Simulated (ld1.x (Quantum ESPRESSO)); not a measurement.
# PBE TM dataset for H, scalar-relativistic all-electron reference.

H, norm-conserving Troullier–Martins (Kleinman–Bylander form), made with ld1.x (Quantum ESPRESSO) 7.5 (PBE, scalar-relativistic). Core none, reference 1s1. Waves: 1s (bound): rc 1.15 bohr; 2p channel at 0.1 Ry: rc 1.00 bohr. Local part: all-electron potential smoothed inside 1.00 bohr (lloc = -1). Core correction: none.

All-electron outer shells of the reference configuration (PBE, scalar-relativistic, ld1.x):

```tsv
shell	level (eV)	outermost node (bohr)	outermost maximum (bohr)
1s	-6.49	–	1.03
```

Question: Estimate the cutoffs (Ry, on a coarse ladder) from which the occupation-weighted sum of valence levels, in a spherical-Bessel basis at the reference potential, stays within 10 and 1 mRy of its value at 400 Ry.

Answer: 21 Ry and 40 Ry.

Question: What does a ghost test show?

Answer: No extra level below or beside the all-electron valence levels (s, p, d, f tested).

Cost: the run behind this needed 0.21 s (wall time) on one thread (processor not recorded).
